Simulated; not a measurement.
Hf(C5H4NMe2)Cl3 (C7H10Cl3HfN). Charge 0, multiplicity 1. Geometry PBE-D4/def2-SVP.

| atom | x (Å) | y (Å) | z (Å) |
| --- | --- | --- | --- |
| Hf1 | -0.685 | -1.871 | 0.579 |
| C2 | -0.221 | 0.496 | -0.310 |
| N3 | 0.998 | 1.094 | -0.109 |
| C4 | 1.268 | 1.737 | 1.165 |
| C5 | 2.102 | 0.764 | -0.994 |
| C6 | -1.349 | 0.526 | 0.586 |
| C7 | -2.424 | -0.208 | -0.015 |
| C8 | -1.955 | -0.758 | -1.235 |
| C9 | -0.585 | -0.370 | -1.403 |
| H10 | 2.214 | 2.305 | 1.092 |
| H11 | 1.353 | 1.010 | 2.007 |
| H12 | 0.461 | 2.457 | 1.415 |
| H13 | 2.937 | 1.466 | -0.810 |
| H14 | 2.474 | -0.278 | -0.852 |
| H15 | 1.796 | 0.877 | -2.055 |
| H16 | -1.400 | 1.060 | 1.540 |
| H17 | -3.422 | -0.349 | 0.417 |
| H18 | -2.525 | -1.401 | -1.917 |
| H19 | 0.055 | -0.647 | -2.247 |
| Cl20 | 0.003 | -1.431 | 2.820 |
| Cl21 | 1.234 | -2.897 | -0.398 |
| Cl22 | -2.329 | -3.581 | 0.724 |

In the def2 sets Hf takes a core potential; there is no spin–orbit coupling. HSE06 is defined as in plane-wave codes, on full-range PBE exchange. Single mean-field runs in def2-TZVP are fitted with def2-universal-jkfit.

Q: Estimate the orbital energies around the gap (eV) with PBE-D4/def2-SVP, PBE-D4/def2-TZVP, BLYP-D4/def2-TZVP, PBE0-D4/def2-SVP, HSE06-D4/def2-TZVP.

A: 
| orbital | PBE-D4/def2-SVP | PBE-D4/def2-TZVP | BLYP-D4/def2-TZVP | PBE0-D4/def2-SVP | HSE06-D4/def2-TZVP |
| --- | --- | --- | --- | --- | --- |
| HOMO−13 | -9.55 | -9.56 | -9.47 | -11.16 | -10.69 |
| HOMO−12 | -9.51 | -9.51 | -9.39 | -11.03 | -10.59 |
| HOMO−11 | -8.77 | -8.78 | -8.59 | -10.25 | -9.82 |
| HOMO−10 | -8.59 | -8.60 | -8.41 | -10.07 | -9.63 |
| HOMO−9 | -8.56 | -8.55 | -8.37 | -10.04 | -9.59 |
| HOMO−8 | -8.18 | -8.20 | -8.01 | -9.65 | -9.21 |
| HOMO−7 | -8.11 | -8.13 | -7.95 | -9.57 | -9.14 |
| HOMO−6 | -7.90 | -7.95 | -7.77 | -9.38 | -8.98 |
| HOMO−5 | -7.73 | -7.78 | -7.60 | -9.14 | -8.74 |
| HOMO−4 | -7.65 | -7.71 | -7.52 | -9.08 | -8.68 |
| HOMO−3 | -7.29 | -7.32 | -7.15 | -8.69 | -8.27 |
| HOMO−2 | -7.25 | -7.31 | -7.13 | -8.65 | -8.26 |
| HOMO−1 | -6.55 | -6.58 | -6.38 | -7.77 | -7.33 |
| HOMO | -5.16 | -5.19 | -5.03 | -6.25 | -5.84 |
| LUMO | -2.25 | -2.31 | -2.17 | -1.53 | -1.91 |
| LUMO+1 | -2.00 | -2.09 | -1.96 | -1.28 | -1.68 |
| LUMO+2 | -1.75 | -1.80 | -1.68 | -0.99 | -1.35 |
| LUMO+3 | -0.36 | -0.47 | -0.36 | 0.46 | -0.01 |
| LUMO+4 | -0.24 | -0.41 | -0.33 | 0.54 | 0.02 |
| LUMO+5 | 0.03 | -0.24 | -0.17 | 0.73 | 0.15 |

Time and hardware: 5 timed runs behind this (inputs of 22 atoms) took 3.9 to 8.5 s of wall time each (median 7.5 s), on one NVIDIA H100 GPU, with 2 threads of AMD EPYC 7R13. Of these: BLYP-D4/def2-TZVP single point, 3.9 s; PBE0-D4/def2-SVP single point, 7 s; PBE-D4/def2-SVP single point, 8.1 s; PBE-D4/def2-TZVP single point, 8.5 s. Launch command: `dft run in.yaml --threads 2 --pin off --events-out ev --progress --plain --max-ram 32768MiB --backend cuda --devices 0, --max-vram 18GiB`. Each time covers all that its run computed. The hosts and some GPUs were shared, so the times are rough. The program was a development build.
